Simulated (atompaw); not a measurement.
## Before and after: PAW (atompaw) potential for actinium (Ac)

```
Element                 : actinium (Ac)
Generator               : atompaw 4.2.0.5
Type                    : PAW
Functional              : PBE
Relativity              : scalar-relativistic
Frozen core             : [Xe] 4f14 5d10
Valence charge          : 11
Reference configuration : 5f0 6s2 6p6 6d1 7s1 7p0 (charge +1)
Partial waves           : 6s (bound): rc 2.15 bohr; 7s (bound): rc 3.00 bohr; 6p (bound): rc 2.35 bohr; 7p (bound, empty): rc 2.85 bohr; 6d (bound): rc 3.00 bohr; 6d channel at -0.15 Ry: rc 3.00 bohr; 5f (bound, empty): rc 3.00 bohr; 5f channel at 0.95 Ry: rc 1.80 bohr
Local potential         : bessel scheme, radius 2.00 bohr
Core correction         : smooth core density matched at 2.25 bohr
Augmentation charge     : gaussian compensation charge, radius 2.20 bohr; PAW radius 3.00 bohr; waves and projectors: custom polynom2 7 10 vanderbiltortho
```

Change: reference 5f0 6s2 6p6 6d1 7s0 7p0.

Cutoffs: the cutoffs (Ry, on a coarse ladder) from which the occupation-weighted sum of valence levels, in a spherical-Bessel basis at the reference potential, stays within 10 and 1 mRy of its value at 400 Ry; they do not see the model core or the augmentation charge, which bear on the density cutoff.

What does the change do?

The potential gets neither clearly harder nor softer (18 Ry and 30 Ry → 18 Ry and 30 Ry); the range in which the f phases agree widens (upper end 1.5 → 3.6); neither file shows a bound ghost.

```csv
quantity,base,changed
"cutoff, loose",18 Ry,18 Ry
"cutoff, tight",30 Ry,30 Ry
loose cutoff by channel (10 mRy a level),"s 8 Ry, p 8 Ry, d 8 Ry","s 8 Ry, p 8 Ry, d 10 Ry"
bound ghosts,none,none
s: phases at 3.01 bohr within 0.05 rad from the reference energy up to (Ry; the scan ends near 5),-0.2,-0.6
p: phases at 3.01 bohr within 0.05 rad from the reference energy up to (Ry; the scan ends near 5),0.3,-0.0
d: phases at 3.01 bohr within 0.05 rad from the reference energy up to (Ry; the scan ends near 5),3.0,2.7
f: phases at 3.01 bohr within 0.05 rad from the reference energy up to (Ry; the scan ends near 5),1.5,3.6
lowest overlap eigenvalue by channel,"s 0.35, p 0.31, d 0.91, f 1.00","s 0.35, p 0.36, d 0.89, f 1.00"
```

 The cutoffs see the waves, projectors and local potential, not the compensation charge or the core.

Of two timed runs behind this, the shorter needed 9.3 s of wall time and the longer 13 s, on one thread (processor not recorded).
